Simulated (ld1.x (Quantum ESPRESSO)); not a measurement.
Cutoff test, polonium, TM

```
Element                 : polonium
Generator               : ld1.x (Quantum ESPRESSO) 7.5
Type                    : norm-conserving Troullier–Martins (Kleinman–Bylander form)
Functional              : LDA (PZ)
Relativity              : fully relativistic
Frozen core             : [Xe] 4f14
Valence charge          : 16
Reference configuration : 5d10 6s2 6p2 (charge +2)
Partial waves           : 6s (bound): rc 1.45 bohr; 6p (bound): rc 1.95 bohr; 5d (bound): rc 1.25 bohr
Local potential         : the d channel
Core correction         : a·sin(br)/r model core, default radius (core density twice the valence density)
```

Open shells are filled in proportion to 2j + 1 (rel_dist='average').

The pseudo-atom Hamiltonian at the reference potential is diagonalised in spherical Bessel functions j_l(qr) that vanish at 20 bohr, with q² up to the cutoff. All-electron valence levels (Ry): 6s -2.5183, 6p1/2 -1.7552, 6p3/2 -1.5144, 5d3/2 -3.9386, 5d5/2 -3.6820.

Question: How do the lowest levels (Ry) of each channel move with the cutoff, and are there ghosts?

Answer:

```csv
cutoff (Ry),s #1,s #2,p1/2 #1,p1/2 #2,p1/2 #3,p3/2 #1,p3/2 #2,d3/2 #1,d5/2 #1,f #1,Σ f·Δε (mRy)
8,-2.4739,-0.7492,-1.7358,-0.5904,-0.2888,-1.4964,-0.5300,-1.6278,-1.6278,-0.3497,21658.7
15,-3.2645,-1.5913,-1.7519,-0.5906,-0.2893,-1.5188,-0.5311,-2.4895,-2.4895,-0.3643,14417.0
30,-6.5999,-2.4791,-1.7553,-1.4427,-0.5752,-2.9522,-1.5133,-3.5565,-3.5565,-0.3800,2326.5
45,-6.9387,-2.5105,-1.9466,-1.7551,-0.5781,-3.2554,-1.5139,-3.7652,-3.7652,-0.3852,176.0
70,-6.9620,-2.5153,-1.9641,-1.7552,-0.5783,-3.2595,-1.5143,-3.7789,-3.7789,-0.3860,28.1
100,-6.9661,-2.5164,-1.9681,-1.7552,-0.5784,-3.2619,-1.5143,-3.7808,-3.7808,-0.3860,6.8
160,-6.9680,-2.5179,-1.9687,-1.7552,-0.5784,-3.2627,-1.5144,-3.7811,-3.7811,-0.3860,1.1
230,-6.9685,-2.5182,-1.9687,-1.7552,-0.5784,-3.2628,-1.5144,-3.7811,-3.7811,-0.3860,0.2
400,-6.9686,-2.5183,-1.9687,-1.7552,-0.5784,-3.2628,-1.5144,-3.7811,-3.7811,-0.3860,0.0
```

Result: ghost states, extra bound levels that the all-electron valence spectrum of the same l lacks: s at -94.8 eV, p3/2 at -44.4 eV, p1/2 at -26.8 eV (a true bound ghost makes a file unfit for plane-wave use); 10 mRy is reached at 100 Ry and 1 mRy at 180 Ry.

Note: ghost states, extra bound levels that the all-electron valence spectrum of the same l lacks: s at -94.8 eV, p3/2 at -44.4 eV, p1/2 at -26.8 eV. A true bound ghost makes a file unfit for plane-wave use. The potential misses its own reference levels by up to 2.1 eV, so it is not fit for use. 5 of 7 tests not solved or not reliable.

Run time: the run behind this took 6.5 s of wall time on one thread (processor not recorded).
